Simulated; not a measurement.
Reactions of CH$_{6}$SeSi (`C[Se][SiH3]`).

Computed with an electronic-structure code on PBE0-D4/def2-TZVP structures; ΔE is electronic, products minus reactants. CBS: MP2 limit from def2 TZ/QZ plus the TZ coupled-cluster correction, frozen cores. This one scheme is used for every species, atoms too. Open shells (•) are unrestricted, without spin–orbit coupling. Spin–orbit coupling would lower the free atoms: a little for Cl. For Se outer-core shells are correlated without core-valence functions, so the limit isn't a true one: a few kJ/mol of doubt a bond, and 10 to 20 or more in all where bonds break to atoms. Scalar relativity is left out up to krypton. One conformer a species, not always the lowest.

(1) Order these by ΔE at CCSD(T)/CBS, lowest first. (Estimate.)
A. `C[Se][SiH3]` + `CO[Si](C)(N)O` → `CO[Si](N)(O)[SiH3]` + dimethyl selenide
B. `C[Se][SiH3]` + `COC(C)C` → `C[SiH2][Se]C` + `CCOC`
C. `C[Se][SiH3]` + `FB(S)Cl` → `CSB(F)Cl` + `[SiH3][SeH]`
D. `C[Se][SiH3]` + `N=C(N)O` → `N=C(N)O[SiH3]` + `C[SeH]`
E. `C[Se][SiH3]` + Cl• → `C[Se][SiH2]`• + HCl
F. `C[Se][SiH3]` + `O[SiH2][SiH](S)Cl` → `O[SiH2][Se][SiH3]` + `C[SiH](S)Cl`
G. `C[Se][SiH3]` + fluoromethane → `FC[Se][SiH3]` + CH₄

Largest T1 diagnostic: 0.014, for `C[Se][SiH2]`•.

Results:

(1) F (-139.2 kJ/mol), E (-56.4 kJ/mol), B (-34.8 kJ/mol), D (-19.5 kJ/mol), G (-10.2 kJ/mol), C (-0.1 kJ/mol), A (+116.8 kJ/mol).

Wall times of runs on species here (2 to 15 atoms): PBE0-D4/def2-TZVP relaxation (20 runs), 0.65 to 90 s each on 2 to 4 threads, plus one NVIDIA H100 GPU for 2 of the runs; PBE0-D4/def2-TZVP vibrational analysis (16 runs), 1.5 s to 5.2 min each on 2 to 4 threads. They ran on various AMD EPYC, Arm Neoverse and Intel Xeon processors (where recorded). Some hosts and some GPUs were shared, and the program was a development build.
